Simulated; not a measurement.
Reactions of `C=C=C(C)N`.

Computed with an electronic-structure code on PBE0-D4/def2-TZVP structures; ΔE is electronic, products minus reactants. CCSD(T)/CBS is the MP2 limit (def2-TZVPP, def2-QZVPP) plus CCSD(T) − MP2 in def2-TZVPP, frozen cores. This one scheme is used for every species. DFT in def2-TZVPP. Triplets are unrestricted, without spin–orbit coupling. Elements past krypton have def2 core potentials. For I outer-core shells are correlated without core-valence functions, which leaves a few kJ/mol of doubt a bond. Each species was taken in one conformer, which may not be the lowest.

| reaction | PBE-D4 (kJ/mol) | HF/CBS(def2) (kJ/mol) | B2PLYP (kJ/mol) | CCSD(T)/CBS(def2) (kJ/mol) |
| --- | --- | --- | --- | --- |
| `C=C=C(C)N` → `C1=NCCC1` | -100 | -111 | -102 | -113 |
| `C=C=C(C)N` + `N[SiH](O)S` → `CS[SiH](N)O` + `C=C=CN` | 27 | 32 | 30 | 31 |
| `C=C=C(C)N` → `C#CCNC` | 81 | 48 | 60 | 55 |
| `C=C=C(C)N` → `CCC1=NC1` | 27 | 26 | 27 | 23 |
| `C=C=C(C)N` → `C=CC(=C)N` | -56 | -66 | -61 | -65 |
| `C=C=C(C)N` + H–F → `C=C=C(N)F` + CH₄ | 32 | 30 | 35 | 51 |
| `C=C=C(C)N` → `C=C=CN` + `[CH2]` (triplet) | 457 | 304 | 441 | 452 |
| `C=C=C(C)N` + HI → `C=C=C(C)I` + NH₃ | -13 | 0 | -15 | -22 |
| `C=C=C(C)N` + `[AlH2][SH]` → `C[S][AlH2]` + `C=C=CN` | 31 | 37 | 35 | 37 |
| `C=C=C(C)N` → `CC1=C(N)C1` | 54 | 72 | 66 | 66 |

Largest T1 diagnostic: 0.012, for `C=C=C(N)F`.

Wall-clock times of runs on species here (2 to 12 atoms): PBE-D4/def2-TZVPP single point (18 runs), 0.2 to 3.8 s each; PBE0-D4/def2-TZVP vibrational analysis (15 runs), 1.2 s to 2.5 min each. They ran on 2 to 4 threads of various AMD EPYC, Arm Neoverse and Intel Xeon processors (where recorded). Some hosts were shared, and the program was a development build.
